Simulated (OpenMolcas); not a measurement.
An atom or ion with 66 electrons was computed by XMS-CASPT2, IPEA 0.25 Eh, imaginary shift 0.1 Eh with spin-orbit coupling (OpenMolcas, ANO-RCC-VTZP, DKH2). The lowest levels that the run gave, which differ by up to 17 % from the measured levels that they pair with:

| J | Parity | E (cm-1) | g |
| --- | --- | --- | --- |
| 6 | even | 0.0 | 1.166 |
| 4 | even | 6610 | 1.130 |
| 5 | even | 9650 | 1.033 |
| 4 | even | 14780 | 0.962 |
| 3 | even | 17210 | 1.084 |
| 2 | even | 18140 | 0.742 |
| 4 | even | 24630 | 0.958 |
| 2 | even | 34340 | 1.119 |
| 6 | even | 42450 | 1.001 |
| 1 | even | 45050 | 1.501 |
| 0 | even | 46600 |  |
| 2 | even | 46750 | 1.306 |

**Question.** Which ion is it, and what are the configurations and terms?

**Answer.** Yb⁴⁺ (Z = 70, charge +4; active space 12 electrons in 7 orbitals (4f)). J, parity and g give the terms where levels are pure, and mixed ones are named by the computed weights; the size of the splittings, set against known spectra of the 66-electron sequence, points to the charge, though with differences this large it need not single it out. In order, with the measured energies in cm-1 (the list in Tchang-Brillet, Wyart, Meftah and Ait Mammar, Atoms 6, 52 (2018)): 4f12 3H6, 4f12 3F4 [59 %] (6112), 4f12 3H5 (9580), 4f12 3H4 [57 %] (14405), 4f12 3F3 (16372), 4f12 3F2 (16877), 4f12 1G4 [55 %] (24193), 4f12 1D2 [47 %], 4f12 1I6 (39038), 4f12 3P1 (41081), 4f12 3P0 (39792), 4f12 3P2 [63 %] (43120).

A closer look at single computed levels and their measured partners. Energies are in cm-1, and the miss is computed minus measured.

| Level | Measured | Computed | Miss | Term weight % | Paired by | Pair |
| --- | --- | --- | --- | --- | --- | --- |
| 4f12 3P1 | 41081 | 45050 | +3969 | 100 | name (listed term from a fit) | firm |
| 4f12 3P0 | 39792 | 46600 | +6808 | 100 | name (listed term from a fit) | firm |

"Name" means that the configuration has one term of that name, and list and calculation one level of it with that J. These measured values were read from a digital text, not a scan. As paired, the computed order differs from the listed one for the levels of 4f12 3P. The spin-orbit step lacks a higher 1S term of 4f12, which would mix with 4f12 3P0 and lower it. The pairing is firm, so the calculation misses by these amounts.

CASPT2 does not keep the components of a term degenerate, so their means are used; among the terms shown or strongly mixed into the levels shown the widest spread is 480 cm-1 (4f12 1D). Some high roots are left out of the spin-orbit mixing, which shifts the levels that they would mix with. Some firmly paired levels miss their measured energy by over 15 % even with CASPT2. Measured partners are found by configuration, term and J, whatever the size of the miss. A level has none where the measured list used here lacks it or the names do not pair, as when under 55 % of the level is one term. A level without a partner can miss by more than the paired ones, and the real levels can be mixed otherwise than the computed ones. Levels of configurations outside the active space are missing.

The term weight is that of the spin-free term in the level, not the purity of its configuration. A share in square brackets marks a mixed level and gives the weight of the term that names it.

Cost: the OpenMolcas run behind this took 26 s of wall time on one thread (processor not recorded). Launch command: `OMP_NUM_THREADS=1 MOLCAS_MEM=2252 MOLCAS_PROJECT=a pymolcas a.inp > a.log`.
